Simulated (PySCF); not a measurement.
Intended: C6H13, doublet, geometry from GFN2-xTB, R2SCAN/3-21G (PySCF).

Here is a job for PySCF.
```python
from pyscf import gto, scf, dft

mol = gto.Mole()
mol.atom = '''
    C    -2.756163   -0.205612    0.212762
    C    -1.784546    0.341155   -0.758138
    C    -0.368338   -0.077879   -0.765012
    C     0.476996    0.729343    0.249423
    C     1.967287    0.399899    0.185412
    C     2.291008   -1.017605    0.642598
    H    -2.430363   -1.174496    0.587087
    H    -3.743374   -0.314070   -0.240557
    H    -2.883425    0.460727    1.076340
    H    -2.067461    1.216594   -1.318989
    H     0.065259    0.074236   -1.757509
    H    -0.295013   -1.137315   -0.509944
    H     0.101612    0.533475    1.255694
    H     0.338477    1.792900    0.042323
    H     2.325308    0.542558   -0.836932
    H     2.503538    1.106984    0.823892
    H     1.859526   -1.753946   -0.030403
    H     1.900610   -1.193020    1.642957
    H     3.367848   -1.170431    0.663770
'''
mol.basis = '3-21g'
mol.charge = 0
mol.spin = 1
mol.verbose = 4
mol.build()

mf = dft.UKS(mol)
mf.xc = 'r2scan'
mf.grids.level = 0
mf.kernel()
mf.analyze()
```

What the program printed (banner, timings and long lists left out):

```
PySCF version 2.14.0

[INPUT] verbose = 4
[INPUT] num. atoms = 19
[INPUT] num. electrons = 49
[INPUT] charge = 0
[INPUT] spin (= nelec alpha-beta = 2S) = 1
[INPUT] symmetry False subgroup None
[INPUT] Mole.unit = angstrom
[INPUT] Symbol           X                Y                Z      unit          X                Y                Z       unit  Magmom
[...]
nuclear repulsion = 240.735499996218
number of shells = 56
number of NR pGTOs = 129
number of NR cGTOs = 80
basis = 3-21g
ecp = {}

******** <class 'pyscf.dft.uks.UKS'> ********
method = UKS
initial guess = minao
damping factor = 0
level_shift factor = 0
DIIS = <class 'pyscf.scf.diis.CDIIS'>
diis_start_cycle = 1
diis_space = 8
diis_damp = 0
SCF conv_tol = 1e-09
SCF conv_tol_grad = None
SCF max_cycles = 50
direct_scf = True
direct_scf_tol = 1e-13
number electrons alpha = 25  beta = 24
XC library pyscf.dft.libxc version 7.1.2
    S. Lehtola, C. Steigemann, M. J. T. Oliveira, and M. A. L. Marques,  SoftwareX 7, 1–5 (2018)
XC functionals = r2scan
    J. W. Furness, A. D. Kaplan, J. Ning, J. P. Perdew, and J. Sun,  J. Phys. Chem. Lett. 11, 8208–8215 (2020)
    J. W. Furness, A. D. Kaplan, J. Ning, J. P. Perdew, and J. Sun,  J. Phys. Chem. Lett. 11, 9248–9248 (2020)
    J. W. Furness, A. D. Kaplan, J. Ning, J. P. Perdew, and J. Sun,  J. Phys. Chem. Lett. 11, 8208–8215 (2020)
    J. W. Furness, A. D. Kaplan, J. Ning, J. P. Perdew, and J. Sun,  J. Phys. Chem. Lett. 11, 9248–9248 (2020)
radial grids:
    Treutler-Ahlrichs [JCP 102, 346 (1995); DOI:10.1063/1.469408] (M4) radial grids

becke partition: Becke, JCP 88, 2547 (1988); DOI:10.1063/1.454033
pruning grids: <function nwchem_prune>
grids dens level: 0
symmetrized grids: False
atomic radii adjust function: <function treutler_atomic_radii_adjust>
small_rho_cutoff = 0
Set gradient conv threshold to 3.16228e-05
tot grids = 14576
init E= -234.810856810943

cycle= 1 E= -234.812966667897  delta_E= -0.00211  |g|= 0.312  |ddm|= 2.72
cycle= 2 E= -234.79725612874  delta_E= 0.0157  |g|= 0.365  |ddm|= 0.829
cycle= 3 E= -234.870131349277  delta_E= -0.0729  |g|= 0.0174  |ddm|= 0.45
cycle= 4 E= -234.870288370373  delta_E= -0.000157  |g|= 0.0138  |ddm|= 0.0547
cycle= 5 E= -234.870401637878  delta_E= -0.000113  |g|= 0.00373  |ddm|= 0.0222
cycle= 6 E= -234.870414120709  delta_E= -1.25e-05  |g|= 0.00132  |ddm|= 0.00846
cycle= 7 E= -234.87041565885  delta_E= -1.54e-06  |g|= 0.000495  |ddm|= 0.00321
[...]
converged SCF energy = -234.870415834824  <S^2> = 0.75678888  2S+1 = 2.0067774
Total Energy =                        -234.870415834824286
[...]
spin_pop of  14 H 1s        0.00013
spin_pop of  14 H 2s        0.00001
spin_pop of  15 H 1s        0.00245
spin_pop of  15 H 2s        0.00001
spin_pop of  16 H 1s       -0.00015
spin_pop of  16 H 2s        0.00004
spin_pop of  17 H 1s       -0.00001
spin_pop of  17 H 2s       -0.00000
spin_pop of  18 H 1s        0.00050
spin_pop of  18 H 2s        0.00000
 ** Mulliken Spin Density (per atom)  **
spin density of  0 C =     -0.07008
spin density of  1 C =      0.97508
spin density of  2 C =     -0.06572
spin density of  3 C =      0.06602
spin density of  4 C =      0.00697
spin density of  5 C =     -0.00015
spin density of  6 H =      0.00795
spin density of  7 H =      0.02964
spin density of  8 H =      0.06209
spin density of  9 H =     -0.03936
spin density of  10 H =      0.01731
spin density of  11 H =      0.01428
spin density of  12 H =     -0.00348
spin density of  13 H =     -0.00353
spin density of  14 H =      0.00014
spin density of  15 H =      0.00246
spin density of  16 H =     -0.00012
spin density of  17 H =     -0.00001
spin density of  18 H =      0.00050
 ** Mulliken pop alpha/beta on meta-lowdin orthogonal AOs **
 ** Mulliken pop       alpha | beta **
In total            25.00000 | 24.00000
 ** Mulliken atomic charges   ( Nelec_alpha | Nelec_beta ) **
charge of  0C =     -0.30653  (     3.11822      3.18830 )
charge of  1C =     -0.11186  (     3.54347      2.56839 )
charge of  2C =     -0.18592  (     3.06010      3.12582 )
charge of  3C =     -0.16961  (     3.11781      3.05179 )
charge of  4C =     -0.17136  (     3.08916      3.08219 )
charge of  5C =     -0.30112  (     3.15049      3.15063 )
charge of  6H =      0.10199  (     0.45298      0.44503 )
charge of  7H =      0.10782  (     0.46091      0.43127 )
charge of  8H =      0.10387  (     0.47911      0.41702 )
charge of  9H =      0.09044  (     0.43510      0.47446 )
charge of  10H =      0.09479  (     0.46126      0.44395 )
charge of  11H =      0.09386  (     0.46021      0.44593 )
charge of  12H =      0.08781  (     0.45436      0.45784 )
charge of  13H =      0.09083  (     0.45282      0.45635 )
charge of  14H =      0.08939  (     0.45538      0.45524 )
charge of  15H =      0.09257  (     0.45494      0.45248 )
charge of  16H =      0.09753  (     0.45118      0.45129 )
charge of  17H =      0.09572  (     0.45213      0.45214 )
charge of  18H =      0.09976  (     0.45037      0.44987 )
Dipole moment(X, Y, Z, Debye):  0.10110,  0.10071,  0.24783
```

### Question
What went wrong, and how is it mended?

### Answer
grids.level = 0 is too coarse. The run ends without an error, but with the wrong result: -234.87042 Eh against -234.97764 Eh for the correct input (67.3 kcal/mol). Signs: electrons on the grid 49.008 in place of 49.000. Mend: leave the default.
```diff
 mf.xc = 'r2scan'
-mf.grids.level = 0
 mf.kernel()
```
